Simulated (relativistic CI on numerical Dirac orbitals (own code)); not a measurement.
Computed by Dirac-Coulomb-Breit CI, KLI orbitals optimised for each configuration, model QED (radiative potential, 1s self-energy scaled to tabulated hydrogen-like ionisation energies up to Z = 110 and extrapolated), unscaled Slater integrals (own radial code, finite nucleus).

Configurations in the expansion: 1s², 1s2s, 1s2p, 1s3s, 1s3p, 1s3d, 1s4s, 1s4p, 1s4d, 1s4f, 1s5s, 1s5p, 1s5d, 1s5f, 1s5g, 1s6s, 1s6p, 1s6d, 2s². Levels of other configurations are missing.

At this charge energies of transitions that change n are usually good to better than 1 %, and those within a shell (Δn = 0) to a few per cent.

Outline of the computed level scheme of Ts CXVI. Lowest level of each configuration: 1s² ¹S0 at 0 eV; 1s2p ³P°1 at 173675 eV; 1s2s ³S1 at 173853 eV; 1s3p ³P°1 at 211079 eV; 1s3s ³S1 at 211144 eV; 1s3d ³D2 at 215765 eV; 1s4p ³P°1 at 223382 eV; 1s4s ³S1 at 223409 eV; 1s4d ³D2 at 225306 eV.

Some strong electric-dipole decays among the lowest 27 levels: 1s2p ¹P°1 → 1s² ¹S0 (1.1e+17 s⁻¹); 1s2p ³P°1 → 1s² ¹S0 (8.1e+16 s⁻¹); 1s3p ¹P°1 → 1s² ¹S0 (3.5e+16 s⁻¹); 1s4p ¹P°1 → 1s² ¹S0 (1.5e+16 s⁻¹); 1s3p ³P°1 → 1s² ¹S0 (1.4e+16 s⁻¹); 1s3d ³D2 → 1s2p ³P°1 (1.3e+16 s⁻¹); 1s3d ³D3 → 1s2p ³P°2 (1.1e+16 s⁻¹); 1s3d ¹D2 → 1s2p ¹P°1 (1.0e+16 s⁻¹).

LS names give the leading component of a level, which can be under half, so a name can repeat, a term be missing and a line seem to break the LS rules.

Timing: a run of the calculation behind this took 1.7 s of wall time on one thread (processor not recorded).
